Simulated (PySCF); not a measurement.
# The 31-electron isoelectronic series, non-relativistic

All values are computed (PySCF 2.14, energy differences of UHF-based or UKS calculations, no spin-orbit coupling). Each ion has its own even-tempered basis scaled to its charge (17s11p8d4f4g for the first); frozen: [Ne]. Ionisation energies in eV.

```
  ion           configuration     UHF     LDA     PBE    PBE0  r2SCAN  MP2 (outer shells)  NIST (with spin-orbit, Breit and QED)
Po⁵³⁺  [Ar] 3d10 4s2 4p1 (2P)  3016.6  3020.4  3019.7  3019.2  3018.9              3017.7                           3268 ± 5 (t)
Rn⁵⁵⁺  [Ar] 3d10 4s2 4p1 (2P)  3224.7  3228.7  3227.9  3227.4  3227.1              3225.8                           3510 ± 5 (t)
Th⁵⁹⁺  [Ar] 3d10 4s2 4p1 (2P)  3661.0  3665.2  3664.5  3663.9  3663.4              3662.0                           4025 ± 7 (t)
 U⁶¹⁺  [Ar] 3d10 4s2 4p1 (2P)  3890.2  3894.5  3893.8  3893.2  3892.7              3891.2                          4299 ± 12 (t)
Pu⁶³⁺  [Ar] 3d10 4s2 4p1 (2P)  4126.1  4130.5  4129.8  4129.1  4128.6              4127.1                          4585 ± 19 (t)
Cm⁶⁵⁺  [Ar] 3d10 4s2 4p1 (2P)  4368.6  4373.1  4372.3  4371.7  4371.1              4369.6                          4880 ± 30 (t)
Cf⁶⁷⁺  [Ar] 3d10 4s2 4p1 (2P)  4615.4  4620.0  4619.3  4618.6  4618.0              4616.4                          5190 ± 40 (t)
Fm⁶⁹⁺  [Ar] 3d10 4s2 4p1 (2P)  4871.5  4876.3  4875.6  4874.9  4874.2              4872.6                          5510 ± 50 (t)
No⁷¹⁺  [Ar] 3d10 4s2 4p1 (2P)  5134.4  5139.2  5138.5  5137.8  5137.1              5135.4                          5850 ± 60 (t)
```

(1) Interpolate the row of Ra⁵⁷⁺.

Each ion has its own basis, so a series isn't perfectly smooth.

NIST values marked (s) are semi-empirical, (t) theoretical. Open shells are high-spin determinants of the terms that Hund's rules give.

All relativistic terms are absent from the calculated values; where these lie close to NIST, scalar and spin-orbit shifts of opposite sign can cancel.

Answers

(1) configuration [Ar] 3d10 4s2 4p1 (2P); UHF 3438.7; LDA 3442.7; PBE 3442.0; PBE0 3441.4; r2SCAN 3441.0; MP2 (outer shells) 3439.7; NIST (with spin-orbit, Breit and QED) 3762 ± 6 (t).
